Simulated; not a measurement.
A made-up structure of C$_{2}$H$_{2}$BSi, doublet:

| atom | x (Å) | y (Å) | z (Å) |
| --- | --- | --- | --- |
| B1 | 0.2565 | -1.6106 | 0.3493 |
| C2 | 0.7256 | -3.0022 | 0.6877 |
| C3 | 0.1020 | -0.4176 | 0.0953 |
| Si4 | 0.0364 | 1.3448 | -0.2555 |
| H5 | -0.3844 | 1.6085 | -1.6498 |
| H6 | -0.7360 | 2.0771 | 0.7731 |

It is relaxed with PBE-D4/def2-SVP and then PBE0-D4/def2-TZVP. Atoms count as bonded within 1.22 times the sum of their covalent radii (H–H: 0.88 Å). The end point is not checked to be a true minimum.

Does its bonding change? (A judgement: the text doesn't fix the answer.)

The calculation gives: No: no bond forms or breaks.

Where it ends: The first stage lowers the energy by 1.16 eV in 6 steps. It ends as C₂H₂BSi ([C][B][C][SiH2]):
```xyz
6
angstrom
B 0.4000 -1.7085 0.3468
C 0.7101 -3.0807 0.7481
C 0.0922 -0.3897 0.0684
Si -0.2844 1.2273 -0.2803
H -0.2901 1.7530 -1.6597
H -0.6278 2.1986 0.7767
```

Labels in which every atom is bracketed show which atoms are joined, not bond orders.

For scale, one of the runs: PBE0-D4/def2-TZVP relaxation, 142 basis functions, launched by `dft run in.yaml --threads 2 --pin off --events-out ev --progress --plain --max-ram 4352MiB`. Hardware: 2 CPU threads of an Arm Neoverse V1, shared host. Wall time about 78 s.
